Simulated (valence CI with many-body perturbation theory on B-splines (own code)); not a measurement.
# E1 transitions of Mc10+

Computed by relativistic CI+MBPT: five valence electrons over a frozen Dirac-Fock core [Rn] 5f14, a basis of 7 s, 7 p, 8 d, 6 f, 4 g, 1 h functions for each j, with the one-electron correlation potential Σ1, the two-electron term Σ2, the three-electron term Σ3, Breit, model QED; selected CI, second order for the rest, scaled by the run's own slope (own B-spline code, finite nucleus).

No measured levels were compared; by estimate terms of the open shell hold to 2 to 4 % of their energy, and close levels can change places. Among the levels kept, up to 1300 cm⁻¹ of a level comes from second order outside the variational space, and about a tenth of that is noise between levels of different J, which matters for small intervals. Excitations out of the core, of the other parity, are not computed and may begin above about 43.4 eV (a cautious bound); beyond it only levels of the ground parity were kept, without lifetimes. The start configuration was taken from a lighter ion of the sequence.

Lines 1 to 50 of 500 in falling wavelength, among levels below 43.426 eV, chosen from the strongest by gf and those to the six lowest levels. Wavelengths and rates use the calculated energies, so an error of 2000 cm⁻¹ moves a line at 325.6 nm by 6.5 % and its rate by three times that or more. Electric multipoles are in the length gauge, E1 and E2 with the static RPA response of the core. Weak lines are less certain than strong ones. Lines between different terms over intervals too small for the method are left out, as are lines whose strength nearly cancels. The highest levels of a list are the least certain.

Levels are named by their leading jj configuration (3d3/2^4 stands for four electrons in 3d with j = 3/2), which in mixed levels can hold well under half, so a name can repeat and another be missing. Letters in brackets count levels of one name in rising energy.

```tsv
λ vac (nm)	Upper	Lower	A (s⁻¹)	S (a.u.) with core polarisation	S without
325.6	(6d3/2^3 6d5/2 7p1/2) J=5/2 [a]	(6d3/2^2 6d5/2^2 7s) J=3/2 [e]	1.94e+04	1.98e-03	2.76e-03
323.7	(6d3/2^2 6d5/2^2 7p1/2) J=7/2	(6d3/2 6d5/2^3 7s) J=7/2 [e]	1.18e+04	1.58e-03	2.21e-03
312.0	(6d3/2^2 6d5/2^2 7p1/2) J=5/2	(6d3/2 6d5/2^3 7s) J=5/2 [d]	1.59e+04	1.43e-03	1.99e-03
305.8	(6d3/2^2 6d5/2^2 7p1/2) J=9/2	(6d3/2 6d5/2^3 7s) J=7/2 [e]	1.01e+04	1.43e-03	1.95e-03
305.2	(6d3/2^2 6d5/2 7s^2) J=1/2	(6d3/2^2 6d5/2^2 7p1/2) J=3/2	5.13e+04	1.44e-03	1.99e-03
248.6	(6d3/2^3 6d5/2 7p1/2) J=5/2 [a]	(6d3/2^2 6d5/2^2 7s) J=7/2 [e]	3.62e+04	1.65e-03	2.27e-03
237.0	(6d3/2^3 6d5/2 7p1/2) J=7/2 [a]	(6d3/2^2 6d5/2^2 7s) J=7/2 [e]	9.58e+04	5.04e-03	6.98e-03
234.6	(6d3/2^2 6d5/2^2 7p1/2) J=3/2	(6d3/2 6d5/2^3 7s) J=5/2 [c]	4.73e+04	1.21e-03	1.61e-03
224.8	(6d3/2^2 6d5/2^2 7p1/2) J=5/2	(6d3/2 6d5/2^3 7s) J=5/2 [c]	6.11e+04	2.05e-03	2.88e-03
220.9	(6d3/2^2 6d5/2 7s^2) J=5/2 [a]	(6d3/2^3 6d5/2 7p1/2) J=5/2 [b]	2.49e+05	7.96e-03	1.10e-02
211.5	(6d3/2^3 6d5/2 7p1/2) J=3/2 [a]	(6d3/2^2 6d5/2^2 7s) J=3/2 [c]	2.25e+05	4.20e-03	5.76e-03
207.7	(6d3/2^2 6d5/2 7s^2) J=5/2 [a]	(6d3/2^3 6d5/2 7p1/2) J=7/2 [b]	1.13e+05	3.01e-03	4.24e-03
203.4	(6d3/2^3 6d5/2 7p1/2) J=1/2	(6d3/2^2 6d5/2^2 7s) J=1/2 [b]	1.41e+05	1.17e-03	1.63e-03
201.2	(6d3/2^2 6d5/2^2 7p1/2) J=5/2	(6d3/2 6d5/2^3 7s) J=3/2 [b]	1.28e+05	3.08e-03	4.26e-03
200.3	(6d3/2^3 6d5/2 7p1/2) J=5/2 [b]	(6d3/2^2 6d5/2^2 7s) J=5/2 [f]	8.21e+04	1.95e-03	2.76e-03
196.5	(6d3/2^2 6d5/2^2 7p1/2) J=5/2	(6d3/2 6d5/2^3 7s) J=7/2 [c]	7.24e+04	1.63e-03	2.22e-03
195.1	(6d3/2^3 6d5/2 7p1/2) J=5/2 [a]	(6d3/2^2 6d5/2^2 7s) J=5/2 [e]	5.84e+04	1.28e-03	1.77e-03
192.5	(6d3/2^3 6d5/2 7p1/2) J=5/2 [a]	(6d3/2^2 6d5/2^2 7s) J=3/2 [d]	4.82e+04	1.02e-03	1.36e-03
190.2	(6d3/2^2 6d5/2 7s^2) J=3/2	(6d3/2^3 6d5/2 7p1/2) J=5/2 [b]	4.09e+05	5.55e-03	7.74e-03
188.6	(6d3/2^2 6d5/2^2 7p1/2) J=7/2	(6d3/2 6d5/2^3 7s) J=7/2 [c]	6.55e+04	1.73e-03	2.39e-03
187.9	(6d3/2^3 6d5/2 7p1/2) J=7/2 [a]	(6d3/2^2 6d5/2^2 7s) J=5/2 [e]	5.41e+05	1.42e-02	1.93e-02
187.7	(6d3/2^2 6d5/2^2 7p1/2) J=5/2	(6d3/2 6d5/2^3 7s) J=5/2 [b]	2.95e+05	5.79e-03	7.94e-03
184.9	(6d3/2^2 6d5/2 7s^2) J=5/2 [a]	(6d3/2^3 6d5/2 7p1/2) J=3/2 [b]	2.82e+05	5.27e-03	7.37e-03
184.2	(6d3/2^2 6d5/2^2 7p1/2) J=7/2	(6d3/2 6d5/2^3 7s) J=9/2 [b]	1.59e+05	3.93e-03	5.37e-03
182.4	(6d3/2^3 6d5/2 7p1/2) J=3/2 [a]	(6d3/2^2 6d5/2^2 7s) J=1/2 [b]	8.19e+04	9.82e-04	1.31e-03
182.3	(6d3/2^2 6d5/2^2 7p1/2) J=9/2	(6d3/2 6d5/2^3 7s) J=7/2 [c]	1.95e+05	5.83e-03	7.95e-03
182.2	(6d3/2^3 6d5/2 7p1/2) J=1/2	(6d3/2^2 6d5/2^2 7s) J=3/2 [b]	8.74e+05	5.22e-03	6.98e-03
180.5	(6d3/2^2 6d5/2^2 7p1/2) J=7/2	(6d3/2 6d5/2^3 7s) J=5/2 [b]	4.92e+05	1.14e-02	1.57e-02
180.3	(6d3/2^3 6d5/2 7p1/2) J=3/2 [b]	(6d3/2^2 6d5/2^2 7s) J=5/2 [e]	2.36e+05	2.74e-03	3.74e-03
179.3	(6d3/2^2 6d5/2^2 7p1/2) J=9/2	(6d3/2 6d5/2^3 7s) J=11/2 [b]	2.87e+05	8.16e-03	1.11e-02
178.3	(6d3/2^2 6d5/2^2 7p1/2) J=9/2	(6d3/2 6d5/2^3 7s) J=9/2 [b]	2.65e+05	7.41e-03	1.00e-02
177.5	(6d3/2^2 6d5/2 7s^2) J=5/2 [a]	(6d3/2^3 6d5/2 7p1/2) J=7/2 [a]	1.00e+06	1.66e-02	2.32e-02
176.2	(6d3/2^2 6d5/2 7s^2) J=7/2	(6d3/2^3 6d5/2 7p1/2) J=5/2 [b]	1.21e+06	2.61e-02	3.64e-02
173.1	(6d3/2^3 6d5/2 7p1/2) J=5/2 [a]	(6d3/2^2 6d5/2^2 7s) J=5/2 [d]	2.59e+05	3.99e-03	5.43e-03
171.5	(6d3/2^2 6d5/2 7s^2) J=5/2 [a]	(6d3/2^3 6d5/2 7p1/2) J=5/2 [a]	1.90e+05	2.84e-03	3.96e-03
171.4	(6d3/2^2 6d5/2^2 7p1/2) J=3/2	(6d3/2 6d5/2^3 7s) J=1/2 [a]	8.91e+04	8.86e-04	1.24e-03
171.4	(6d3/2^2 6d5/2^2 7p1/2) J=3/2	(6d3/2 6d5/2^3 7s) J=5/2 [a]	3.03e+06	3.01e-02	4.11e-02
171.3	(6d3/2^3 6d5/2 7p1/2) J=5/2 [a]	(6d3/2^2 6d5/2^2 7s) J=3/2 [c]	7.74e+05	1.15e-02	1.56e-02
170.8	(6d3/2^2 6d5/2^2 7p1/2) J=3/2	(6d3/2 6d5/2^3 7s) J=3/2 [a]	1.03e+06	1.01e-02	1.39e-02
170.3	(6d3/2^4 7p1/2) J=1/2	(6d3/2^3 6d5/2 7s) J=3/2 [b]	7.32e+05	3.57e-03	5.04e-03
167.7	(6d3/2^2 6d5/2 7s^2) J=7/2	(6d3/2^3 6d5/2 7p1/2) J=7/2 [b]	3.23e+05	6.02e-03	8.39e-03
167.7	(6d3/2^2 6d5/2^2 7p1/2) J=5/2	(6d3/2 6d5/2^3 7s) J=7/2 [b]	2.02e+05	2.82e-03	3.79e-03
167.4	(6d3/2^3 6d5/2 7p1/2) J=7/2 [a]	(6d3/2^2 6d5/2^2 7s) J=5/2 [d]	2.86e+05	5.30e-03	7.37e-03
166.7	(6d3/2^2 6d5/2 7s^2) J=9/2	(6d3/2^3 6d5/2 7p1/2) J=7/2 [b]	2.47e+06	5.64e-02	7.87e-02
166.7	(6d3/2^3 6d5/2 7p1/2) J=5/2 [a]	(6d3/2^2 6d5/2^2 7s) J=7/2 [d]	8.83e+05	1.21e-02	1.67e-02
166.0	(6d3/2^2 6d5/2^2 7p1/2) J=5/2	(6d3/2 6d5/2^3 7s) J=5/2 [a]	1.09e+05	1.48e-03	1.99e-03
165.5	(6d3/2^2 6d5/2^2 7p1/2) J=5/2	(6d3/2 6d5/2^3 7s) J=3/2 [a]	4.81e+05	6.45e-03	8.70e-03
165.2	(6d3/2^3 6d5/2 7p1/2) J=3/2 [a]	(6d3/2^2 6d5/2^2 7s) J=3/2 [b]	4.73e+05	4.21e-03	5.73e-03
164.9	(6d3/2^3 6d5/2 7p1/2) J=9/2	(6d3/2^2 6d5/2^2 7s) J=7/2 [d]	1.22e+05	2.71e-03	3.66e-03
164.3	(6d3/2^2 6d5/2^2 7p1/2) J=1/2	(6d3/2 6d5/2^3 7s) J=1/2 [a]	2.32e+06	1.02e-02	1.38e-02
```

The run behind this took 27 min (wall time) on one thread of Intel Xeon at 2.3 GHz. The host was shared with other jobs, which can slow a run.
